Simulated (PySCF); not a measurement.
AlH6P, neutral, multiplicity 1. Atoms are numbered in the order given.

```xyz
8

Al     0.0000     0.0000     1.3769
H      1.3824    -0.7981     1.5593
H      0.0000     1.5962     1.5593
H     -1.3824    -0.7981     1.5593
P      0.0000     0.0000    -1.1379
H      1.0714     0.6186    -1.8363
H     -1.0714     0.6186    -1.8363
H      0.0000    -1.2371    -1.8363
```
Charge 0, spin multiplicity 1.

The structure is a stationary point at PBE-D3(BJ)/def2-TZVP.

These are PySCF with HF/def2-TZVPD values and carry that method's errors.

Symmetry labels are those of the subgroup Cs that the program uses (full group C3v).

Computed valence orbital energies around the gap with their symmetry:
```tsv
orbital	symmetry	energy (eV)
HOMO−7	A"	-86.04
HOMO−6	A'	-24.71
HOMO−5	A"	-15.72
HOMO−4	A'	-15.72
HOMO−3	A'	-15.53
HOMO−2	A'	-11.71
HOMO−1	A'	-10.92
HOMO	A"	-10.92
LUMO	A'	1.48
LUMO+1	A'	1.78
LUMO+2	A'	2.75
LUMO+3	A"	2.75
```
